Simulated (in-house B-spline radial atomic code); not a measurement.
Atomic self-consistent-field run: Fm. Computed with a radial B-spline atomic code at the basis-set limit: Dirac-Kohn-Sham BHandHLYP, spherical fractional occupations, Fermi nucleus of rms radius 5.88517 fm.

Command:
```bash
python run_scf.py task.json out
```
Settings (nuclear radius in fm, mass in u):
```
Z                100
configuration    [Rn] 5f12 7s2
hamiltonian      dirac
method           bhandhlyp
spin_polarised   False
nucleus          fermi
rms_radius       5.88517
atomic_mass      257.09511
speed_of_light   137.035999084
```

Output (hartree, bohr):
```
 radial grid: 76 intervals, B-splines of order 8, outer radius 50 bohr

 iter        energy (Eh)    residual
    1      -34872.440848    2.33e+00
    2      -34814.758257    6.44e-01
    3      -34864.197636    5.72e-01
    4      -34875.041419    1.04e-01
    5      -34856.297607    3.79e-01
    6      -34874.425168    1.48e-01
    7      -34875.288091    6.15e-02
    8      -34875.485167    2.32e-02
    9      -34875.524633    4.84e-03
   10      -34875.526433    4.66e-04
   11      -34875.526451    4.35e-05
   12      -34875.526451    7.80e-06
   13      -34875.526451    1.78e-06
   14      -34875.526451    1.40e-07

 total energy                    -34875.52645
 kinetic                           44864.6477
 electron-nucleus                 -92044.9001
 Hartree                           12859.9548
 exact exchange                     -271.3200
 exchange-correlation               -283.9087

 first-order corrections (not in the total)
   Gaunt                            57.2584
   retardation                      -5.9697
   frequency dependence             -1.4996
   self-energy                      49.2706
   Uehling                         -14.1017
   Wichmann-Kroll                    0.8187
   recoil                            0.0403

 orbital      occ     eigenvalue          <r>       <r^2>       <1/r>     <1/r^2>     <1/r^3>       r_max    small
 1s1/2      2.000     -5240.1025    0.0120064 0.000205143     143.409     60454.5           -    0.006922  1.55e-01
 2s1/2      2.000     -1014.9124    0.0494714  0.00297615     37.0158     10429.6           -     0.04253  3.72e-02
 2p1/2      2.000      -981.9612    0.0395326  0.00200724     37.0518     3455.31           -     0.02954  3.75e-02
 2p3/2      4.000      -766.9842    0.0508986  0.00316139     25.1135     869.445     48007.5     0.03956  3.05e-02
 3s1/2      2.000      -264.5224     0.129353   0.0193271     13.3227     2505.03           -      0.1207  1.29e-02
 3p1/2      2.000      -249.2583     0.120869   0.0171956     13.2446     868.574           -      0.1111  1.29e-02
 3p3/2      4.000      -198.4270     0.141154   0.0232037     10.0783     222.381     12377.8      0.1307  1.09e-02
 3d3/2      4.000      -174.6108      0.12119   0.0172453     9.97184     125.898     2216.02     0.09986  1.07e-02
 3d5/2      6.000      -164.8761     0.127023   0.0188181     9.39319     108.612     1617.97       0.105  1.03e-02
 4s1/2      2.000       -71.4204     0.279102   0.0881063     5.70907     702.727           -      0.2676  4.84e-03
 4p1/2      2.000       -64.2961     0.276055   0.0869117     5.60349     242.146           -      0.2628  4.74e-03
 4p3/2      4.000       -50.4168     0.314187    0.112174     4.53439     63.4924      3429.8      0.2995  3.97e-03
 4d3/2      4.000       -39.1842     0.307978    0.109261      4.3582     34.7518     587.612      0.2863  3.75e-03
 4d5/2      6.000       -36.7127     0.318981    0.116971     4.15425     30.0649     416.404      0.2965  3.57e-03
 5s1/2      2.000       -16.7124     0.569443    0.362665      2.5759     191.548           -      0.5451  1.66e-03
 5p1/2      2.000       -13.7299     0.586705    0.386765     2.46479     63.4779           -      0.5562  1.55e-03
 5p3/2      4.000       -10.1492      0.66657    0.498907     2.05971     16.8367      865.83      0.6289  1.27e-03
 4f5/2      6.000       -21.9082     0.301857    0.105839     3.91056     18.4263     107.608      0.2476  3.21e-03
 4f7/2      8.000       -21.2254     0.307112      0.1094     3.83414     17.6317     99.5467      0.2521  3.14e-03
 5d3/2      4.000        -5.7436     0.730158    0.605957     1.83823     8.23964     126.822       0.666  1.05e-03
 5d5/2      6.000        -5.2044     0.757984    0.653006     1.75593      7.0933     87.9354      0.6893  9.79e-04
 6s1/2      2.000        -2.4319      1.26399     1.79012     1.06735     38.3564           -       1.148  3.97e-04
 6p1/2      2.000        -1.5006      1.40453     2.22776    0.950166     10.9761           -       1.241  3.21e-04
 6p3/2      4.000        -0.9293      1.69581      3.2643    0.762166     2.57417     119.885       1.461  2.16e-04
 5f5/2      5.143        -0.3240      1.09384     1.48671     1.23063     2.64734     12.0068      0.8178  5.19e-04
 5f7/2      6.857        -0.2481      1.14269     1.64539     1.18556     2.45031     10.6039      0.8358  4.87e-04
 7s1/2      2.000        -0.1868      3.92666     17.6045    0.318228     2.86674           -        3.25  3.44e-05
```

Run time, properties included: 4.5 s on 1 thread of Arm Neoverse V1, on a shared host.

For the Dirac Hamiltonian the kinetic term is c α·p + (β - 1)c².

Caution: exact exchange at fractional occupations of open shells leaves self-interaction of up to several eV.
